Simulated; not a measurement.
Gas-phase electronic energies from the program, PBE0-D4/def2-TZVP geometries. CBS: MP2 limit from def2 TZ/QZ plus the TZ coupled-cluster correction, frozen cores. This one scheme is used for every species. DFT in def2-TZVPP. Each species was taken in one conformer, which may not be the lowest.

`BC(=C)[SiH2]C` + SiH₄ → `BC(=C)[SiH2][SiH3]` + CH₄  (formal exchange of groups at the Si–C bond)

(1) Is it downhill or uphill in electronic energy at CCSD(T)/CBS, and by how much? (Best estimate.)

(2) What do these levels give: PBE-D4, r2SCAN-D4, B2PLYP, CCSD/def2-TZVPP, CCSD(T)/def2-TZVPP, MP2/def2-QZVPP? (An estimate is asked.)

Largest T1 diagnostic among the species: 0.013.

Results:

(1) Computed: Downhill: ΔE = -6.4 kJ/mol.

(2) The program gave: PBE-D4 -19.8, r2SCAN-D4 -12.0, B2PLYP -4.4, CCSD/def2-TZVPP -3.8, CCSD(T)/def2-TZVPP -5.5, MP2/def2-QZVPP -1.3 kJ/mol.

From PBE to PBE0 (25 % exact exchange), in def2-TZVPP and without D4, ΔE moves by +3.9 kJ/mol. In def2-TZVPP, CCSD(T) changes the Hartree–Fock value by −9.6 kJ/mol (the triples alone add −1.7 kJ/mol) and MP2 changes it by −5.1 kJ/mol.

Wall-clock times of runs on species here (5 to 14 atoms): PBE-D4/def2-TZVPP single point (4 runs), 0.3 to 4.6 s each; CCSD(T)/def2-TZVPP single point (4 runs), 0.55 s to 17 min each. They ran on 2 to 4 threads of Arm Neoverse V1 (where recorded). Some hosts were shared, so the times are rough. The program was a development build.
